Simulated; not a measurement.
Polarisabilities and homonuclear dispersion coefficients (atomic units). Level of theory: scalar-relativistic Kohn-Sham, LDA (Slater exchange, Perdew-Wang correlation), spin-polarised, spherical densities, finite nucleus; Fermi nuclear charge, rms radius of each element as measured or else 0.836 A^(1/3) + 0.57 fm (a radial shooting solver on a logarithmic mesh with Libxc functionals). Response by self-consistent Sternheimer equations with the Hartree and adiabatic LDA kernel, the relativistic mass of each level held fixed and spin-orbit coupling left out. "Uncoupled" leaves out the induced potential. Quadrupole and octupole values are given only where no p, d or f shell is open.

| species | configuration | alpha1 (bohr^3) | alpha1, uncoupled | alpha2 (bohr^5) | alpha3 (bohr^7) | C6 | C8 | recommended alpha1 |
|---|---|---|---|---|---|---|---|---|
| Pd | [Kr] 4d10 | 30.07 | 49.51 | 608.9 | 5491 | 218.9 | 9483 | 26.14 +/- 0.1 |
| Ag+ | [Kr] 4d10 | 10.74 | 16.92 | 73.00 | 459.6 | 64.57 | 1476 | - |
| Cd2+ | [Kr] 4d10 | 5.674 | 8.680 | 22.87 | 106.9 | 29.04 | 455.0 | - |
| In3+ | [Kr] 4d10 | 3.540 | 5.327 | 10.01 | 36.90 | 15.69 | 188.2 | - |
| Sn4+ | [Kr] 4d10 | 2.429 | 3.621 | 5.234 | 15.83 | 9.451 | 91.92 | - |
| Sb5+ | [Kr] 4d10 | 1.773 | 2.628 | 3.061 | 7.798 | 6.116 | 49.99 | - |
| Te6+ | [Kr] 4d10 | 1.351 | 1.995 | 1.932 | 4.232 | 4.168 | 29.31 | - |
| I7+ | [Kr] 4d10 | 1.063 | 1.565 | 1.289 | 2.465 | 2.953 | 18.18 | - |
| Xe8+ | [Kr] 4d10 | 0.8567 | 1.260 | 0.8972 | 1.517 | 2.157 | 11.77 | - |

Recommended values: Schwerdtfeger and Nagle, table of static dipole polarisabilities (2023 update), measured or computed.

Timing: 9 timed runs behind this took 0.83 to 1.2 s of wall time each (median 0.97 s), on one thread (processor not recorded).
